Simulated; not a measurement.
All-electron atom: the fermium ion Fm20+ in [Xe] 4f14 5d10 6s1 6d1 (not the ground configuration).

All-electron calculation, Dirac Kohn-Sham, PBE, spin-unpolarised, spherical densities, finite nucleus; open shells are shared between the two j in proportion to 2j + 1; Fermi nuclear charge, rms radius 5.89 fm (estimated from 0.836 A^(1/3) + 0.57 fm). Program: a radial shooting solver on a logarithmic mesh with Libxc functionals.

Energy parts (Ry):
part                        energy
total                  -69496.7705
kinetic                 89517.5907
electron-nucleus      -180749.3006
Hartree                 22818.7094
exchange-correlation    -1083.7700

Orbitals (lengths in bohr, moments of r in powers of bohr; r(max) is where P^2 peaks; r(90%) holds 90 % of the orbital's charge):
| orbital | occ. | eigenvalue (Ry) | <r> | r(90%) | r(max) |
|---|---|---|---|---|---|
| 1s1/2 | 2 | -10480.80 | 0.01201 | 0.0225 | 0.006922 |
| 2s1/2 | 2 | -2049.751 | 0.04948 | 0.0789 | 0.04254 |
| 2p1/2 | 2 | -1986.508 | 0.03950 | 0.0677 | 0.02952 |
| 2p3/2 | 4 | -1556.865 | 0.05089 | 0.0828 | 0.03955 |
| 3s1/2 | 2 | -556.0999 | 0.1294 | 0.192 | 0.1207 |
| 3p1/2 | 2 | -526.4794 | 0.1208 | 0.184 | 0.1110 |
| 3p3/2 | 4 | -425.3019 | 0.1411 | 0.212 | 0.1307 |
| 3d3/2 | 4 | -378.6145 | 0.1211 | 0.188 | 0.09984 |
| 3d5/2 | 6 | -359.1787 | 0.1269 | 0.196 | 0.1049 |
| 4s1/2 | 2 | -172.6862 | 0.2787 | 0.399 | 0.2673 |
| 4p1/2 | 2 | -158.8528 | 0.2754 | 0.399 | 0.2623 |
| 4p3/2 | 4 | -131.2421 | 0.3139 | 0.453 | 0.2994 |
| 4d3/2 | 4 | -109.3832 | 0.3072 | 0.454 | 0.2858 |
| 4d5/2 | 6 | -104.4656 | 0.3182 | 0.469 | 0.2960 |
| 4f5/2 | 6 | -75.74607 | 0.2999 | 0.460 | 0.2465 |
| 4f7/2 | 8 | -74.36984 | 0.3051 | 0.467 | 0.2508 |
| 5s1/2 | 2 | -64.20483 | 0.5569 | 0.782 | 0.5399 |
| 5p1/2 | 2 | -58.36524 | 0.5702 | 0.806 | 0.5494 |
| 5p3/2 | 4 | -50.71737 | 0.6396 | 0.900 | 0.6182 |
| 5d3/2 | 4 | -41.89054 | 0.6774 | 0.966 | 0.6456 |
| 5d5/2 | 6 | -40.63875 | 0.6970 | 0.993 | 0.6651 |
| 6s1/2 | 1 | -31.41895 | 1.018 | 1.41 | 1.014 |
| 6d3/2 | 0.4 | -22.65375 | 1.258 | 1.75 | 1.262 |
| 6d5/2 | 0.6 | -22.20906 | 1.284 | 1.78 | 1.291 |

The highest occupied level is 6d5/2 at -302.17 eV. The density falls to 0.001 e/bohr^3 at r = 2.22 bohr. Summed over all electrons, <r^2> = 15.34 bohr^2, which gives a Langevin (diamagnetic) susceptibility term of -12.2 x 10^-6 cm^3/mol. The electron density at the nucleus is 1.218e+07 e/bohr^3.

Time and hardware: the calculation behind this needed 0.18 s of wall time on one thread (processor not recorded).
